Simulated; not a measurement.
Computed with an electronic-structure code on PBE0-D4/def2-TZVP structures; ΔE is electronic, products minus reactants. CBS: MP2 limit from def2 TZ/QZ plus the TZ coupled-cluster correction, frozen cores. DFT in def2-TZVPP. Each species was taken in one conformer, which may not be the lowest.

`C[SiH2]OB[SiH3]` + `[AlH2][O][SiH3]` → `C[SiH2][AlH][O][SiH3]` + `OB[SiH3]`  (formal exchange of groups at the Si–O bond)

CCSD(T)/CBS gives +21.2 kcal/mol.

Q: Another level gave +14.7 kcal/mol. Which?
A. SCS-MP2/def2-TZVPP
B. PBE0/def2-TZVPP
C. PBE/def2-TZVPP
D. ωB97M-V/def2-TZVPP

A: C. PBE 14.7, ωB97M-V 22.3, PBE0 16.8, SCS-MP2/def2-TZVPP 23.8 kcal/mol.

Largest T1 diagnostic among the species: 0.014.

In def2-TZVPP, CCSD(T) changes the Hartree–Fock value by −6.5 kcal/mol (the triples alone add −0.8 kcal/mol) and MP2 changes it by −4.4 kcal/mol. From PBE to PBE0 (25 % exact exchange), in def2-TZVPP and without D4, ΔE moves by +2.1 kcal/mol.

CCSD(T)/CBS has its own doubt, a few kJ/mol and more with outer-core shells, so smaller differences from it don't rank the levels.

Wall times of runs on species here (8 to 14 atoms): PBE0-D4/def2-TZVPP single point (4 runs), 0.8 to 3.4 s each; CCSD(T)/def2-TZVPP single point (4 runs), 6 s to 10 min each. They ran on 2 to 4 threads of various Arm Neoverse and Intel Xeon processors. The hosts were shared, and the program was a development build.
